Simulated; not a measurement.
`C#[C][Ti]([OH])([OH])[OH]` + `[OH][GeH3]` → `[OH][Ti]([OH])([OH])[OH]` + `C#[C][GeH3]`  (redistribution)

Calculated with an electronic-structure code (gas phase, PBE0-D4/def2-TZVP geometries, no zero-point term in ΔE). CBS: MP2 limit from def2 TZ/QZ plus the TZ coupled-cluster correction, frozen cores. Functionals use def2-TZVPP. HSE06 is defined as in plane-wave codes. For Ge, Ti outer-core shells are correlated without core-valence functions, which leaves a few kJ/mol of doubt a bond. Scalar relativity is left out up to krypton. One conformer a species, not always the lowest.

| level | ΔE (kJ/mol) | difference from CCSD(T)/CBS |
| --- | --- | --- |
| revPBE-D4 | -86.8 | -1.4 |
| BLYP-D4 | -85.3 | 0.1 |
| B97M-V | -81.6 | 3.8 |
| PBE0-D4 | -88.1 | -2.7 |
| BHLYP-D4 | -85.3 | 0.1 |
| ωB97M-V | -86.2 | -0.8 |
| PBE-QIDH | -87.5 | -2.1 |
| r2SCAN0 | -89.1 | -3.7 |
| HSE06 | -88.2 | -2.8 |
| CAM-B3LYP | -89.4 | -4.0 |
| LC-ωPBE | -94.1 | -8.7 |
| HF/def2-SVP | -87.4 | -2.0 |
| CCSD/def2-SVP | -82.0 | 3.4 |
| SCS-MP2/def2-TZVPP | -82.7 | 2.7 |
| MP2/def2-QZVPP | -85.6 | -0.2 |
| CCSD/CBS(def2) | -87.2 | -1.8 |
| CCSD(T)/CBS | -85.4 | 0 |

Problem. What do rigid-rotor, harmonic-oscillator terms from PBE0-D4/def2-TZVP frequencies (298.15 K, 1 bar) make of the CCSD(T)/CBS value? (Best estimate.)

Solution. The program gave: ΔZPE = +1.1 kJ/mol, ΔH = -85.8 kJ/mol, ΔS = -29 J/(mol·K), ΔG = -77.3 kJ/mol.

Largest T1 diagnostic among the species: 0.024, so the coupled-cluster value is less sure than usual.

Leaving LDA and LC-ωPBE aside and taking each functional with its dispersion term where it has one, the values, not all of them listed here, spread over 7.3 kJ/mol, from CAM-B3LYP-D4 to B97M-V. LDA lies −7.1 kJ/mol from PBE without D4. In def2-TZVPP, CCSD(T) changes the Hartree–Fock value by −3.2 kJ/mol (the triples alone add +1.8 kJ/mol) and MP2 changes it by −4.1 kJ/mol. At CCSD(T), def2-SVP lies +6.0 kJ/mol from the extrapolated value and def2-TZVPP +1.1 kJ/mol.

CCSD(T)/CBS has its own doubt, a few kJ/mol and more with outer-core shells, so smaller differences from it don't rank the levels.

Wall-clock times of runs on species here (6 to 10 atoms): revPBE-D4/def2-TZVPP single point (4 runs), 0.35 to 2 s each; PBE0-D4/def2-TZVPP single point (4 runs), 0.4 to 3 s each; CAM-B3LYP-D4/def2-TZVPP single point (4 runs), 0.5 to 3.3 s each; B97M-V/def2-TZVPP single point (4 runs), 1.1 to 9 s each; MP2/def2-QZVPP single point (3 runs), 13 to 18 s each; CCSD(T)/def2-TZVPP single point (4 runs), 2.5 s to 4.9 min each. They ran on 2 to 8 threads of various Arm Neoverse and Intel Xeon processors (where recorded). Some hosts were shared, and the program was a development build.
